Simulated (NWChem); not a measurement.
System: AlH$_{5}$SO; SMILES of its parts S.[OH][AlH2]

Here is an NWChem input.

```
start job
memory heap 200 mb stack 900 mb global 1100 mb
geometry units angstroms noautoz
  Al     0.746798    -0.883868    -0.030954
  H      1.140538    -1.144071    -1.555036
  H      1.830581    -0.794669     1.131474
  O     -0.867394    -1.280656     0.473789
  H     -1.449791    -1.831668    -0.052010
  S      0.129457     1.672292    -0.055097
  H     -1.069863     1.180590     0.340270
  H      0.533037     1.894952     1.215346
end
basis spherical
  * library 6-31g*
end
dft
  xc m06-l
  grid fine
  iterations 150
  mulliken
end
task dft gradient
```

NWChem printed, in part:

```
             Northwest Computational Chemistry Package (NWChem) 7.3.0
             --------------------------------------------------------

 C1  symmetry detected

                             Geometry "geometry" -> ""
                             -------------------------

 Output coordinates in angstroms (scale by  1.889725989 to convert to a.u.)

  No.       Tag          Charge          X              Y              Z
 ---- ---------------- ---------- -------------- -------------- --------------
    1 Al                  13.0000     0.68216494    -0.94435648    -0.00963928
    2 H                    1.0000     1.45930090    -1.08206029    -1.39623948
    3 H                    1.0000     1.43406305    -0.87698274     1.39174964
    4 O                    8.0000    -0.97678333    -1.45635321     0.05012690
    5 H                    1.0000    -1.37198730    -2.00042811    -0.63329201
    6 S                   16.0000    -0.07831150     1.57259476    -0.05737542
    7 H                    1.0000    -1.30285674     0.99463853    -0.00343176
    8 H                    1.0000    -0.01941351     1.73077633     1.28351583

 Effective nuclear repulsion energy (a.u.)     143.0418726397

                                 NWChem DFT Module
                                 -----------------

 Summary of "ao basis" -> "ao basis" (spherical)
 ------------------------------------------------------------------------------
       Tag                 Description            Shells   Functions and Types
 ---------------- ------------------------------  ------  ---------------------
 Al                          6-31g*                  8       18   4s3p1d
 H                           6-31g*                  2        2   2s
 O                           6-31g*                  6       14   3s2p1d
 S                           6-31g*                  8       18   4s3p1d

            General Information
            -------------------
          SCF calculation type: DFT
          Wavefunction type:  closed shell.
          No. of atoms     :     8
          No. of electrons :    42
           Alpha electrons :    21
            Beta electrons :    21
          Charge           :     0
          Spin multiplicity:     1
          Use of symmetry is: off; symmetry adaption is: off
          Maximum number of iterations: 150
          AO basis - number of functions:    60
                     number of shells:    32
          Convergence on energy requested:  1.00D-06
          Convergence on density requested:  1.00D-05
          Convergence on gradient requested:  5.00D-04

              XC Information
              --------------
                        M06-L Method XC Functional
                         M06-L Exchange Functional  1.000
                       M06-L Correlation Potential  1.000

             Grid Information
             ----------------
          Grid used for XC integration:  fine
          Radial quadrature: Mura-Knowles
          Angular quadrature: Lebedev.
          Tag              B.-S. Rad. Rad. Pts. Rad. Cut. Ang. Pts.
          ---              ---------- --------- --------- ---------
          Al                  1.25      123          10.0       770
          H                   0.35       60          11.0       590
          O                   0.60       70          10.0       590
          S                   1.00      123          11.0       770
          Grid pruning is: on
          Number of quadrature shells:   616
          Spatial weights used:  Erf1

      Superposition of Atomic Density Guess
      -------------------------------------

 Sum of atomic energies:        -716.55984658

      Non-variational initial energy
      ------------------------------

 Total energy =    -717.140325
 1-e energy   =   -1276.115697
 2-e energy   =     415.933499
 HOMO         =      -0.338310
 LUMO         =       0.035917

     ---------------------------------------------
      Total Density - Mulliken Population Analysis
     ---------------------------------------------

    Atom       Charge   Shell Charges
 -----------   ------   -------------------------------------------------------
    1 Al  13    12.25   2.00  2.00  5.97  0.80  0.88  0.25  0.20  0.15
    2 H    1     1.17   0.48  0.69
    3 H    1     1.17   0.48  0.69
    4 O    8     9.19   2.00  0.94  3.22  0.92  2.10  0.01
    5 H    1     0.44   0.36  0.09
    6 S   16    16.34   2.00  2.00  5.98  1.30  3.02  0.56  1.45  0.04
    7 H    1     0.72   0.39  0.33
    8 H    1     0.71   0.39  0.32

   convergence    iter        energy       DeltaE   RMS-Dens  Diis-err
 ---------------- ----- ----------------- --------- --------- ---------
 d= 0,ls=0.0,diis     1   -718.7457436487 -8.62D+02  2.87D-02  6.54D-01
 d= 0,ls=0.0,diis     2   -718.5500723230  1.96D-01  2.09D-02  2.55D+00
 d= 0,ls=0.0,diis     3   -718.8262995945 -2.76D-01  2.68D-03  3.21D-02
 d= 0,ls=0.0,diis     4   -718.8298757014 -3.58D-03  7.98D-04  2.11D-03
 d= 0,ls=0.0,diis     5   -718.8254649334  4.41D-03  5.19D-04  1.67D-03
  Resetting Diis
 d= 0,ls=0.0,diis     6   -718.8257595298 -2.95D-04  1.64D-03  1.00D-03
 d= 0,ls=0.0,diis     7   -718.8261943014 -4.35D-04  4.63D-04  9.80D-05
 d= 0,ls=0.0,diis     8   -718.8262059107 -1.16D-05  1.83D-04  9.04D-05
 d= 0,ls=0.0,diis     9   -718.8262206453 -1.47D-05  3.35D-05  4.17D-06
 d= 0,ls=0.0,diis    10   -718.8262208899 -2.45D-07  1.47D-05  2.20D-06
 d= 0,ls=0.0,diis    11   -718.8262211348 -2.45D-07  3.60D-06  3.22D-08

         Total DFT energy =     -718.826221134816
      One electron energy =    -1279.191094988054
           Coulomb energy =      472.182078602629
    Exchange-Corr. energy =      -54.859077389138
 Nuclear repulsion energy =      143.041872639747

 Numeric. integr. density =       41.999997221358

                       DFT Final Molecular Orbital Analysis
                       ------------------------------------

 Vector   19  Occ=2.000000D+00  E=-2.733857D-01
              MO Center=  2.0D-01, -1.1D+00,  5.2D-01, r^2= 2.9D+00
   Bfn.  Coefficient  Atom+Function         Bfn.  Coefficient  Atom+Function
  ----- ------------  ---------------      ----- ------------  ---------------
    27      0.296871  4 O  pz                 9      0.263012  1 Al pz
    22      0.237334  3 H  s                 25     -0.225347  4 O  px
    31      0.223356  4 O  pz                21      0.217104  3 H  s
     7      0.163457  1 Al px                29     -0.155938  4 O  px
    26     -0.154565  4 O  py                 5     -0.113539  1 Al pz

 Vector   20  Occ=2.000000D+00  E=-2.502806D-01
              MO Center= -1.2D-01, -1.1D+00, -3.5D-01, r^2= 3.0D+00
   Bfn.  Coefficient  Atom+Function         Bfn.  Coefficient  Atom+Function
  ----- ------------  ---------------      ----- ------------  ---------------
    25      0.352740  4 O  px                26     -0.303110  4 O  py
    29      0.269022  4 O  px                20     -0.262583  2 H  s
    30     -0.245256  4 O  py                46     -0.203549  6 S  py
    19     -0.190979  2 H  s                  9      0.158178  1 Al pz
    50     -0.135703  6 S  py                 7     -0.129138  1 Al px

 Vector   21  Occ=2.000000D+00  E=-2.345234D-01
              MO Center= -7.1D-02, -1.1D+00,  1.0D-01, r^2= 3.2D+00
   Bfn.  Coefficient  Atom+Function         Bfn.  Coefficient  Atom+Function
  ----- ------------  ---------------      ----- ------------  ---------------
    26      0.338101  4 O  py                27     -0.339026  4 O  pz
    30      0.277662  4 O  py                31     -0.270315  4 O  pz
    22      0.260125  3 H  s                 20     -0.218674  2 H  s
    46      0.190798  6 S  py                21      0.156535  3 H  s
     9      0.154886  1 Al pz                19     -0.131432  2 H  s

 Vector   22  Occ=0.000000D+00  E=-3.493494D-02
              MO Center= -1.6D-01,  1.5D+00,  1.4D-01, r^2= 2.8D+00
   Bfn.  Coefficient  Atom+Function         Bfn.  Coefficient  Atom+Function
  ----- ------------  ---------------      ----- ------------  ---------------
    60      0.934844  8 H  s                 58     -0.818645  7 H  s
    51     -0.615780  6 S  pz                49     -0.560214  6 S  px
    47     -0.358831  6 S  pz                45     -0.320128  6 S  px
    50     -0.264648  6 S  py                59      0.223599  8 H  s
    57     -0.210159  7 H  s                 46     -0.151806  6 S  py

 Vector   23  Occ=0.000000D+00  E= 6.770990D-03
              MO Center= -4.2D-01,  1.3D+00,  3.0D-01, r^2= 3.3D+00
   Bfn.  Coefficient  Atom+Function         Bfn.  Coefficient  Atom+Function
  ----- ------------  ---------------      ----- ------------  ---------------
    48      1.261070  6 S  s                 58     -1.127237  7 H  s
    60     -1.029769  8 H  s                 51      0.632424  6 S  pz
    49     -0.588125  6 S  px                10     -0.423769  1 Al s
    45     -0.319833  6 S  px                44      0.309333  6 S  s
    47      0.298787  6 S  pz                50     -0.296659  6 S  py

[...]

                         DFT ENERGY GRADIENTS

    atom               coordinates                        gradient
                 x          y          z           x          y          z
   1 Al      1.289105  -1.784575  -0.018216    0.000217   0.002713   0.001661
   2 H       2.757679  -2.044797  -2.638510    0.000048  -0.000556  -0.000830
   3 H       2.709986  -1.657257   2.630025    0.000613  -0.000633   0.000841
   4 O      -1.845853  -2.752109   0.094726    0.000420  -0.001723  -0.003070
   5 H      -2.592680  -3.780261  -1.196748   -0.001540   0.000323   0.001687
   6 S      -0.147987   2.971773  -0.108424    0.003695   0.001945  -0.004472
   7 H      -2.462042   1.879594  -0.006485   -0.003713  -0.002348   0.000139
   8 H      -0.036686   3.270693   2.425493    0.000260   0.000279   0.004044
```

Level: M06-L/6-31G* (spherical d). Geometry: optimised at PBE0/def2-SVP.
